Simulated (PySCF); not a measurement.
Isomers of C2H8B2. Gas-phase values, no solvent. One relaxed conformer stands for each flexible species; it need not be the lowest. Strings in code marks are SMILES.

Quantity: electronic energy of isomers of C2H8B2 relative to `BCBC`, in eV.

A: `BC(B)C`
B: `BBCC`
C: `BCCB`
D: `CBBC` (C–B–B–C torsion 90°)
E: `BB(C)C`

**Question.** Rank these by electronic energy of isomers of C2H8B2 relative to `BCBC` (lowest first), as PBE-D3(BJ)/def2-TZVP // B3LYP-D3(BJ)/def2-TZVP (PySCF) gives it.

**Answer.** D (0.251 eV), E (0.286 eV), A (0.66 eV), B (0.83 eV), C (0.89 eV)
